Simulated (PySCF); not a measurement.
Species: cis-Ti(py)2F4, C₁₀H₁₀F₄N₂Ti (singlet state).
Geometry (PBE0-D3(BJ)/def2-SVP, Å), atoms numbered from 1 in this order:
```
atom  x, y, z in Å
Ti1   -1.6747   -0.0441   -1.6045
N2    -1.4373    0.1434    0.6881
C3    -1.2835    1.3412    1.2594
C4    -1.2164    1.5007    2.6394
C5    -1.3175    0.3733    3.4500
C6    -1.4821   -0.8715    2.8485
C7    -1.5357   -0.9423    1.4607
H8    -1.2216    2.1842    0.5673
H9    -1.0908    2.4978    3.0649
H10   -1.2719    0.4640    4.5381
H11   -1.5707   -1.7831    3.4421
H12   -1.6636   -1.8863    0.9263
F13   -1.5214   -0.2005   -3.3361
N14    0.6324   -0.1631   -1.4563
C15    1.2383   -1.3445   -1.3080
C16    2.6232   -1.4705   -1.2878
C17    3.4024   -0.3255   -1.4303
C18    2.7649    0.9021   -1.5891
C19    1.3746    0.9393   -1.5961
H20    0.5694   -2.2023   -1.2092
H21    3.0764   -2.4558   -1.1653
H22    4.4934   -0.3895   -1.4208
H23    3.3328    1.8265   -1.7084
H24    0.8137    1.8686   -1.7178
F25   -3.3980    0.0660   -1.3496
F26   -1.2927    1.7238   -1.5000
F27   -1.4961   -1.7976   -1.1851
```

Theory: PBE0-D3(BJ)/def2-SVP geometry optimisation, gas phase (PySCF 2.14.0).

Question: Which atoms are bound to Ti1, and at what distances?

Answer: 6 atoms: F13 1.745 Å, F25 1.745 Å, F26 1.812 Å, F27 1.812 Å, N2 2.312 Å, N14 2.315 Å. The nearest atom not counted as bound is H12, at 3.13 Å (others tie with it).

Question: List the angles at Ti1.

Answer: 
```
      angle  degrees  distance of the outer atoms (Å)
 N2–Ti1–F13    169.1                             4.04
N14–Ti1–F25    167.9                             4.04
F26–Ti1–F27    155.5                             3.54
F13–Ti1–F25    103.7                             2.75
F25–Ti1–F26     97.9                             2.68
F13–Ti1–F27     97.7                             2.68
F13–Ti1–F26     97.2                             2.67
F25–Ti1–F27     97.2                             2.67
F13–Ti1–N14     88.4                             2.86
 N2–Ti1–F25     87.2                             2.83
 N2–Ti1–F26     80.9                             2.70
 N2–Ti1–F27     80.7                             2.70
 N2–Ti1–N14     80.7                             3.00
N14–Ti1–F27     80.6                             2.70
N14–Ti1–F26     80.6                             2.70
```

Question: What is the shape at Ti1?

Answer: Distorted octahedral: the three widest angles are 169.1°, 167.9° and 155.5°, the others run from 80.6° to 103.7°. The Ti–F distances aren't all alike: 1.745 to 1.812 Å.

Question: What are the other bond lengths?

Answer: N2–C3 and 3 like bonds 1.336 Å; C3–C4 and 3 like bonds 1.391 Å; C4–C5 and 3 like bonds 1.392 Å. (A selection.)

Question: Give some angles away from the centre.

Answer: Ti1–N2–C3 120.6°, Ti1–N2–C7 120.0°, C3–N2–C7 119.3°, N2–C3–C4 122.2°, C3–C4–C5 118.8°, C4–C5–C6 118.8°.

Question: What are the rotational constants (commonest isotopes, rigid rotor)?

Answer: A = 489.3, B = 364.8, C = 274.1 MHz: an asymmetric top.

Point group: near C2v, missed by 0.21 Å at most; the miss may be what the optimiser left on a soft mode (C2 holds within 0.08 Å). Charge 0, singlet. No frequency check.

Cost: the PBE0-D3(BJ)/def2-SVP geometry optimisation behind this (27 atoms in its input) took 29 min on 2 threads of Intel Xeon Platinum 8259CL, with a peak memory of 2.9 GiB. The host was shared with other jobs.
